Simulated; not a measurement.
Input (PBE0/STO-3G):

Input:
```yaml
crystal:
  periodic: [false, false, false]
  atoms:
    - {symbol: Se, position_ang: [0.00065560, 0.02646256, -0.06067825]}
    - {symbol: H, position_ang: [-1.07638699, -0.86807534, 0.42835260]}
    - {symbol: H, position_ang: [1.06782330, -0.86656701, 0.45217774]}
    - {symbol: H, position_ang: [-0.01372686, 0.83491536, 1.18253017]}
basis:
  gaussian:
    orbitals: STO-3G
hamiltonian:
  xc: {name: PBE0}
total_charge: 1
```

Output:

```
WARN dft: RAYON_NUM_THREADS=1 ignored (pool sized by the plan → 1); use --threads N
Functional definition: PBE0
integrals: 0.00 GiB planned
221 factors; integrals over basis functions are off by at most 7.5e-6 eV
mean field: 0.06 GiB planned
mean field evaluation 1: about -64658.7170 eV, gradient 5.9e0 eV
mean field evaluation 2: about -64658.8270 eV, gradient 3.7e0 eV
mean field evaluation 4: about -64658.8889 eV, gradient 1.8e-2 eV
mean field evaluation 8: about -64658.8746 eV, gradient 1.3e-4 eV
mean field -64658.87463893 eV, -2376.1698156214 hartree, gradient 4.7e-5 eV, S^2 0.000000; 0 other end points of the search recorded, 0 dependent functions left out
reference -64658.87465118 eV, -2376.1698160717 hartree; 18, 18 occupied and 3, 3 virtual orbitals, 221 factors
Total energy: -64658.87465118 eV, -2376.1698160717 hartree
```
